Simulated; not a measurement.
Values are calculated unless marked as measured or tabulated.
Task: All-electron atom: Lr in [Rn] 5f14 7s2 7p1. Level of theory: scalar-relativistic Kohn-Sham, LDA (Slater exchange, VWN5 correlation), spin-polarised, spherical densities, finite nucleus; open shells are filled with parallel spins first (spin-orbit coupling, left out, can overturn this in heavy ions); Fermi nuclear charge, rms radius 5.95 fm (estimated from 0.836 A^(1/3) + 0.57 fm); hard spherical wall at 3 bohr (a radial shooting solver on a logarithmic mesh with Libxc functionals). Some entries of the table are withheld. Estimate them.

| orbital | occ. | eigenvalue (Ry) | <1/r> (bohr^-1) |
|---|---|---|---|
| 1s up | 1 | -11290.55 | 152.9 |
| 1s down | 1 | -11290.55 | 152.9 |
| 2s up | 1 | -2208.043 | 36.12 |
| 2s down | 1 | -2208.041 | 36.12 |
| 2p up | 3 | -1749.559 | 27.98 |
| 2p down | 3 | -1749.556 | 27.98 |
| 3s up | 1 | -575.7005 | 13.13 |
| 3s down | 1 | -575.6982 | 13.13 |
| 3p up | 3 | -451.5740 | 10.89 |
| 3p down | 3 | -451.5716 | 10.89 |
| 3d up | 5 | -362.1318 | 9.951 |
| 3d down | 5 | -362.1295 | 9.951 |
| 4s up | 1 | -154.7271 | 5.760 |
| 4s down | 1 | -154.7236 | 5.760 |
| 4p up | 3 | -114.3828 | 4.885 |
| 4p down | 3 | -114.3791 | 4.885 |
| 4d up | 5 | -80.31996 | 4.400 |
| 4d down | 5 | -80.31610 | 4.400 |
| 4f up | 7 | -46.51752 | 4.059 |
| 4f down | 7 | -46.51382 | 4.059 |
| 5s up | 1 | -35.11880 | 2.690 |
| 5s down | 1 | -35.11213 | 2.690 |
| 5p up | 3 | -22.01598 | 2.262 |
| 5p down | 3 | -22.00914 | 2.262 |
| 5d up | 5 | -10.17989 | 1.901 |
| 5d down | 5 | -10.17117 | 1.902 |
| 6s up | 1 | -3.92805 | 1.122 |
| 6s down | 1 | -3.90805 | 1.123 |
| 6p up | 3 | -0.98518 | 0.8691 |
| 6p down | 3 | -0.96088 | 0.8704 |
| 5f up | 7 | 0.48705 | 1.332 |
| 5f down | 7 | 0.50228 | 1.334 |
| 6d up | 0 | 1.61565 | 0.6948 |
| 6d down | 0 | 1.65053 | 0.6970 |
| 7s up | 1 | 2.25880 | 0.7058 |
| 7s down | 1 | 2.30998 | 0.7074 |
| 7p up | 1 | 4.16866 | 0.7523 |
| 7p down | 0 | 4.22359 | 0.7520 |
| 6f up | 0 | 4.40982 | (1) |
| 6f down | 0 | 4.45715 | (2) |

Result: 
(1) 6f up <1/r> (bohr^-1): 0.7309
(2) 6f down <1/r> (bohr^-1): 0.7317

Cost: the run behind this took 0.31 s of wall time on one thread (processor not recorded).
